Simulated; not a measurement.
Li I, configuration [He] 2s1.

All-electron calculation, scalar-relativistic Kohn-Sham, LDA (Slater exchange, Perdew-Wang correlation), spin-polarised, spherical densities, finite nucleus; open shells are filled with parallel spins first; Fermi nuclear charge, rms radius 2.444 fm. Program: a radial shooting solver on a logarithmic mesh with Libxc functionals.

Energy parts (Ry):
total: -14.68815
kinetic: 14.50335
electron-nucleus: -33.88132
Hartree: 8.01918
exchange-correlation: -3.32936

Orbitals (lengths in bohr, moments of r in powers of bohr; r(max) is where P^2 peaks):
orbital  occ.  eigenvalue (Ry)  r(max)   <r^4>
1s up       1         -3.74951  0.3653  0.6352
1s down     1         -3.73405  0.3657  0.6228
2s up       1         -0.23261   3.072   547.2
2s down     0         -0.14794   3.231   952.2
2p up       0         -0.09837   3.696    1486
2p down     0         -0.03622   4.718    5558

The highest occupied level is 2s up at -3.165 eV. Spin moment in Bohr magnetons: 1. The electron density at the nucleus is 13.62 e/bohr^3 (large components only). The spin density at the nucleus is 0.2296 e/bohr^3 (1s 0.0037, 2s 0.2259). The density falls to 0.001 e/bohr^3 at r = 4.16 bohr. Summed over all electrons, <r^2> = 18.30 bohr^2, which gives a Langevin (diamagnetic) susceptibility term of -14.5 x 10^-6 cm^3/mol.

Run on one thread of a shared host, so times are rough (Arm Neoverse V2): 0.05 s of CPU time, 0.05 s wall, 12 iterations on 2309 mesh points.
